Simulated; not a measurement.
Several starts with the same atoms were relaxed. H8O2Si3, drawn as O[Si@@H]([SiH3])O[SiH3]. Multiplicity 1 throughout.

Atoms are numbered as in this geometry, which each start damages in one way:

```xyz
13

O      0.6546     2.4170    -0.5091
Si     0.1400     0.7852    -0.3808
Si     1.9486    -0.5269    -0.2886
O     -0.7894     0.6028     1.0591
Si    -1.8118    -0.7612     0.8185
H     -0.1838     2.9363    -0.5994
H     -0.6411     0.4523    -1.5855
H      2.7390    -0.1827     0.9023
H      2.7620    -0.3212    -1.4960
H      1.5319    -1.9347    -0.2117
H     -1.0099    -1.9672     0.5580
H     -2.7338    -0.5152    -0.3020
H     -2.6063    -0.9847     2.0352
```
Charge 0, spin multiplicity 1.

Method: B3LYP (VWN5)/def2-TZVP, restricted.

|  | start | first stationary point | final structure | point group | ΔE (kcal/mol) |
|---|---|---|---|---|---|
| A | all coordinates scaled by 1.40 | minimum | same bonds | C1 | 0.2 |
| B | all coordinates scaled by 1.20 | minimum | same bonds | C1 | 0.2 |
| C | H9 moved onto Si5 | minimum | same bonds | C1 | 0.0 |
| D | bond Si5-H13 stretched by 0.9 A | minimum | same bonds | C1 | 0.2 |
| E | all coordinates scaled by 0.85 | minimum | same bonds | C1 | 0.2 |

ΔE is the electronic energy of the final structure above the lowest one found. Bonds are judged by distance (1.2 times the sum of covalent radii, 1.32 for bridging hydrogen, 1.5 where pieces are held stiffly; atoms across a flat four-ring of two O, N, S or halogen bridges, and doubly bridged s-block atoms, are not joined). A few starts can't show that the lowest structure is among them.
